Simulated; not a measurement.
Isolated molecules relaxed with PBE0-D4/def2-TZVP; ΔE leaves out vibrations. CBS: MP2 limit from def2 TZ/QZ plus the TZ coupled-cluster correction, frozen cores. This one scheme is used for every species. DFT in def2-TZVPP. Elements past krypton have def2 core potentials. For Sn outer-core shells are correlated without core-valence functions, which leaves a few kJ/mol of doubt a bond. One conformer a species, not always the lowest.

Reaction (hydrogenolysis of the Si–F bond): `[CH3][SnH2][SiH2]F` + H₂ → `[CH3][SnH2][SiH3]` + H–F

```csv
species,PBE-D4 energy (Eh)
`[CH3][SnH2][SiH2]F`,-645.75791
H₂,-1.16621
`[CH3][SnH2][SiH3]`,-546.49635
H–F,-100.39347
```

Task: Work out ΔE.

Result: ΔE = (-546.49635) + (-100.39347) − (-645.75791) − (-1.16621) = 0.03430 Eh = +90.1 kJ/mol. CCSD(T)/CBS gives +94.5 kJ/mol.

Largest T1 diagnostic among the species: 0.012.

Wall times of runs on species here: CCSD(T)/def2-TZVPP single point (4 runs), 0.1 s to 3.8 min each. They ran on 2 to 4 threads of Arm Neoverse V2 (where recorded). Some shared hosts; development build.
